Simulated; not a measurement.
Initial-state core-level shifts of neutral curium when its valence configuration changes from [Rn] 5f7 6d1 7s2. All-electron calculation, scalar-relativistic Kohn-Sham, PBE, spin-polarised, spherical densities, finite nucleus; open shells are filled with parallel spins first (spin-orbit coupling, left out, can overturn this in heavy ions); Fermi nuclear charge, rms radius 5.8153 fm. Program: a radial shooting solver on a logarithmic mesh with Libxc functionals. Shifts are changes of the shell-averaged eigenvalues in eV (positive: less bound); the change of the density at the nucleus, which sets a Mossbauer isomer shift, is in e/bohr^3, on a base of 9.651e+06.

| valence | 2p | 4f | 5p | 5d | density at nucleus |
|---|---|---|---|---|---|
| 5f6 6d2 7s2 | -5.291 | -5.631 | -5.336 | -5.055 | +179.0 |
| 5f7 7s2 7p1 | -2.708 | -2.673 | -2.694 | -2.720 | +67.0 |
| 5f7 6d1.5 7s1.5 | +0.537 | +0.522 | +0.536 | +0.550 | -102.0 |
| 5f7.5 6d0.5 7s2 | +2.329 | +2.483 | +2.374 | +2.257 | -77.6 |
| 5f5 6d1 7s2 7p2 | -17.008 | -17.638 | -16.928 | -16.333 | +537.0 |
| 5f7 6d1 7s1 7p1 | -1.355 | -1.360 | -1.354 | -1.348 | -171.7 |
| 5f7 6d2 7s1 | +1.068 | +1.040 | +1.067 | +1.095 | -193.9 |
| 5f8 6d1 7s1 | +5.187 | +5.454 | +5.294 | +5.109 | -318.2 |

Cost: 9 timed runs behind this took 0.37 to 0.45 s of wall time each (median 0.38 s), on one thread (processor not recorded).
